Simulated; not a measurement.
Task: The californium ion Cf4+ is in [Rn] 5f(5/2: 6, 7/2: 2). Calculated with a radial shooting solver on a logarithmic mesh with Libxc functionals: Dirac Kohn-Sham, PBE, spin-unpolarised, spherical densities, finite nucleus; Fermi nuclear charge, rms radius of each element as measured or else 0.836 A^(1/3) + 0.57 fm. Sub-shells are occupied by j as written (lower j first in brackets). One electron is removed from 6p1/2, 5f5/2, 5f7/2, 6p3/2 in turn, with full relaxation. Which removal costs least, and what does each cost?

Result: 5f7/2 55.975 eV; 5f5/2 57.931 eV; 6p3/2 68.347 eV; 6p1/2 83.863 eV. The 5f7/2 electron leaves first.

Time and hardware: 5 timed runs behind this needed 0.25 to 0.26 s of wall time each (median 0.25 s), on one thread (processor not recorded).
